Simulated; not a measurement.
Valence configurations of Cm (all share [Rn]). Method: Dirac Kohn-Sham, PBE, spin-unpolarised, spherical densities, point nucleus; open shells are shared between the two j in proportion to 2j + 1; computed with a radial shooting solver on a logarithmic mesh with Libxc functionals. Energies are relative to 5f7 6d1 7s2; eigenvalues in eV.

| valence | E (eV) | e(5f5/2) | e(5f7/2) | e(6d3/2) | e(6d5/2) | e(7p1/2) |
|---|---|---|---|---|---|---|
| 5f7.5 6d1 7s1.5 | -0.590 | -5.245 | -3.900 | -1.713 | -1.244 | - |
| 5f8 6d1 7s1 | -0.354 | -3.380 | -2.084 | -1.204 | -0.833 | - |
| 5f7 6d1 7s2 | 0.000 | -7.415 | -6.021 | -2.375 | -1.805 | - |
| 5f7 7s2 7p1 | 1.269 | -9.968 | -8.564 | - | - | -2.582 |
| 5f7 6d1 7s1 7p1 | 3.468 | -8.919 | -7.521 | -3.554 | -2.922 | -2.372 |
| 5f6 6d2 7s2 | 6.016 | -11.222 | -9.735 | -3.330 | -2.609 | - |
| 5f7 6d1 7p2 | 7.163 | -10.295 | -8.894 | -4.598 | -3.910 | -2.999 |
| 5f6 6d1 7s2 7p1 | 8.126 | -13.939 | -12.444 | -5.264 | -4.433 | -2.780 |
| 5f5 6d3 7s2 | 15.000 | -15.145 | -13.567 | -4.243 | -3.380 | - |

NIST lists [Rn] 5f7 6d1 7s2 as the ground configuration; this level of theory puts 5f7.5 6d1 7s1.5 lower, by 0.590 eV. The energies are those of spherical spin-averaged densities, not of single terms. No valid solution was reached for [Rn] 5f9 6d1.

Run times: 10 timed runs behind this (1 unconverged or failed) lasted 0.33 to 4.7 s of wall time each (median 0.37 s), on one thread (processor not recorded).
